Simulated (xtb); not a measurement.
C3H9In, charge +2, triplet, at a GFN2-xTB geometry of the parent state (such geometries of metal compounds can be far from the true shape) (a state made from the parent by changing its charge; the spin is typed, not shown lowest); GFN0-xTB in xtb 6.7.1.

Here is a job for xtb.
```
$ xtb mol.xyz --gfn 0 --chrg 2 --uhf 2 --json

# file mol.xyz
13

In    -0.01459449     0.12307668    -0.08003243
C     -1.21332375    -1.90868512     0.19751126
H     -0.58880252    -2.67841394    -0.24526533
H     -2.12601746    -1.71911321    -0.35790670
H     -1.36965118    -2.03756831     1.26400781
C     -0.21507133     2.01031358    -1.29366667
H      0.68750489     2.11902042    -1.89540330
H     -0.32159150     2.84485438    -0.60032830
H     -1.09837796     1.90884052    -1.92477681
C      1.50549555    -0.75577286     1.52126054
H      2.31397170    -0.03254945     1.49570674
H      1.79109384    -1.74329790     1.17263736
H      0.96439733    -0.76766314     2.46228666
```

Output, abridged:

```
   ID    Z sym.   atoms
    1   49 In     1
    2    6 C      2, 6, 10
    3    1 H      3-5, 7-9, 11-13

           -------------------------------------------------
          |                Calculation Setup                |
           -------------------------------------------------

           -------------------------------------------------
          |                 G F N 0 - x T B                 |
           -------------------------------------------------

          ...................................................
          :                      SETUP                      :
          :.................................................:
          :  # basis functions                  40          :
          :  # atomic orbitals                  39          :
          :  # shells                           27          :
          :  # electrons                        22          :
          :  electronic temp.          300.0000000     K    :
          :  accuracy                    1.0000000          :
          :  -> integral cutoff          0.2500000E+02      :
          :  -> integral neglect         0.1000000E-07      :
          ...................................................

         :::::::::::::::::::::::::::::::::::::::::::::::::::::
         ::                     SUMMARY                     ::
         :::::::::::::::::::::::::::::::::::::::::::::::::::::
         :: total energy              -8.907747343613 Eh    ::
         :: gradient norm              0.037217279773 Eh/a0 ::
         :: HOMO-LUMO gap              2.197935455344 eV    ::
         ::.................................................::
         :: H0 energy                -11.921461316904 Eh    ::
         :: repulsion energy           0.179896938429 Eh    ::
         :: electrostat energy         2.835604240728 Eh    ::
         :: -> Gsolv                   0.000000000000 Eh    ::
         ::    -> Gsasa                0.000000000000 Eh    ::
         ::    -> Gshift               0.000000000000 Eh    ::
         :: dispersion energy         -0.001787205866 Eh    ::
         :: short-range corr.          0.000000000000 Eh    ::
         :: add. restraining           0.000000000000 Eh    ::
         :: total charge               2.000000000000 e     ::
         :::::::::::::::::::::::::::::::::::::::::::::::::::::

           -------------------------------------------------
          |                Property Printout                |
[...]
     4   1 H        0.925     0.352     0.573     1.184
     5   1 H        0.925     0.332     0.620     1.231
     6   6 C        3.613    -0.520    37.158     8.890
     7   1 H        0.925     0.348     0.583     1.194
     8   1 H        0.925     0.348     0.582     1.193
     9   1 H        0.925     0.347     0.586     1.197
    10   6 C        3.562    -0.531    38.070     9.075
    11   1 H        0.925     0.352     0.573     1.183
    12   1 H        0.925     0.333     0.620     1.231
    13   1 H        0.925     0.336     0.611     1.222

 Mol. C6AA /au·bohr⁶  :       1762.284729
 Mol. C8AA /au·bohr⁸  :     106486.680028
 Mol. α(0) /au        :         70.412789

Wiberg/Mayer (AO) data.
largest (>0.10) Wiberg bond orders for each atom

 ---------------------------------------------------------------------------
     #   Z sym  total        # sym  WBO       # sym  WBO       # sym  WBO
 ---------------------------------------------------------------------------
     1  49 In   1.541 --     6 C    0.530     2 C    0.415    10 C    0.414
     2   6 C    3.529 --     5 H    0.971     4 H    0.970     3 H    0.970
                             1 In   0.415     6 C    0.111
     3   1 H    0.982 --     2 C    0.970
     4   1 H    0.983 --     2 C    0.970
     5   1 H    0.982 --     2 C    0.971
     6   6 C    3.639 --     9 H    0.963     7 H    0.963     8 H    0.963
                             1 In   0.530     2 C    0.111    10 C    0.110
     7   1 H    0.983 --     6 C    0.963
     8   1 H    0.983 --     6 C    0.963
     9   1 H    0.983 --     6 C    0.963
    10   6 C    3.528 --    12 H    0.971    11 H    0.970    13 H    0.970
                             1 In   0.414     6 C    0.110
    11   1 H    0.983 --    10 C    0.970
    12   1 H    0.982 --    10 C    0.971
    13   1 H    0.982 --    10 C    0.970
 ---------------------------------------------------------------------------

Topologies differ in total number of bonds
Writing topology from bond orders to xtbtopo.mol

 dipole moment from electron density (au)
     X       Y       Z
  -0.0307   0.2717  -0.1762  total (Debye):    0.827

           -------------------------------------------------
          | TOTAL ENERGY               -8.907747343613 Eh   |
          | GRADIENT NORM               0.037217279773 Eh/α |
          | HOMO-LUMO GAP               2.197935455344 eV   |
           -------------------------------------------------

normal termination of xtb
```
